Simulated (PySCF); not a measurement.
Molecule: SMILES Cl[Si]([Si](C)(C)Cl)(C)Cl, C3H9Cl3Si2.

Geometry:
```tsv
atom	x (Å)	y (Å)	z (Å)
C1	-1.527	1.494	-0.173
Si2	-0.849	-0.193	0.261
C3	-1.777	-1.586	-0.564
Cl4	-0.944	-0.438	2.339
Si5	1.420	-0.319	-0.264
C6	2.579	0.661	0.809
Cl7	1.575	0.341	-2.238
Cl8	1.996	-2.315	-0.216
H9	-0.995	2.286	0.375
H10	-2.597	1.562	0.075
H11	-1.401	1.675	-1.252
H12	-1.732	-1.462	-1.657
H13	-1.323	-2.554	-0.306
H14	-2.833	-1.594	-0.253
H15	2.377	1.737	0.699
H16	3.627	0.465	0.539
H17	2.420	0.377	1.861
```

Geometry PBE0-D3(BJ)/def2-SVP throughout; GIAO in PySCF 2.14.0 with density-fitted response routines, gas phase, one conformer, non-relativistic; equivalent atoms averaged; functional PBE0.

For orientation, pcSseg-0 gives these shifts δ (against TMS, HCl at the same level): C6 7.9, C1/C3 1.8, Si5 84.2, Si2 40.6, Cl7/Cl8 18.7, Cl4 -73.1, H15/H16/H17 0.98, H9/H10/H11/H12/H13/H14 0.71 ppm.

A run gave: C6 6.0, C1/C3 1.3, Si5 41.1, Si2 23.8, Cl7/Cl8 68.8, Cl4 -2.0, H15/H16/H17 0.89, H9/H10/H11/H12/H13/H14 0.61 ppm (shifts δ (against TMS, HCl at the same level)).

Task: Which basis set was used in that run?
A. aug-cc-pVDZ
B. 6-31G
C. 6-311+G(2d,p)
D. pcSseg-1

Result: A. Cl4 tells them apart best: aug-cc-pVDZ gives -2.0, pcSseg-1 gives -15.6, 6-311+G(2d,p) gives 8.0, 6-31G gives -81.6 ppm.

Wall times with 17 atoms in the input: PBE0/6-31G NMR shielding, 14 s; PBE0/pcSseg-0 NMR shielding, 15 s; PBE0/pcSseg-1 NMR shielding, 58 s; PBE0/6-311+G(2d,p) NMR shielding, 63 s; PBE0/aug-cc-pVDZ NMR shielding, 71 s. They ran on one thread (processor not recorded). Each time covers all that its run computed.
